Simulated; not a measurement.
Consider the formal hydrolysis of a Zn–C bond: `N[CH2][Zn][SiH3]` + H₂O → `[OH][Zn][SiH3]` + CH₃NH₂.

Program: an electronic-structure code. Geometries: PBE0-D4/def2-TZVP. ΔE: electronic, gas phase. CCSD(T)/CBS adds triple-zeta CCSD(T) − MP2 to the extrapolated MP2 energy (def2 sets, frozen cores). This one scheme is used for every species. DFT in def2-TZVPP. Scalar relativity is left out up to krypton. Each species was taken in one conformer, which may not be the lowest.

```
           species  revPBE energy (Eh)
`N[CH2][Zn][SiH3]`         -2165.76915
               H₂O           -76.44013
  `[OH][Zn][SiH3]`         -2146.37536
            CH₃NH₂           -95.86763
```

(1) Work out ΔE.

Largest T1 diagnostic among the species: 0.016.

Results:

(1) ΔE = (-2146.37536) + (-95.86763) − (-2165.76915) − (-76.44013) = -0.03371 Eh = -88.5 kJ/mol. CCSD(T)/CBS gives -97.7 kJ/mol.

At CCSD(T), def2-SVP lies +3.4 kJ/mol from the extrapolated value and def2-TZVPP +1.9 kJ/mol. In def2-TZVPP, CCSD(T) changes the Hartree–Fock value by +20.3 kJ/mol (the triples alone add +3.0 kJ/mol) and MP2 by +18.0 kJ/mol.

Wall-clock times of runs on species here (3 to 11 atoms): CCSD(T)/def2-SVP single point (2 runs), 0.15 to 0.6 s each on 2 threads; PBE0-D4/def2-TZVP vibrational analysis (4 runs), 0.8 s to 2.5 min each on 2 to 4 threads. The processor was AMD EPYC 7R43 (where recorded). Some hosts were shared, so the times are rough. The program was a development build.
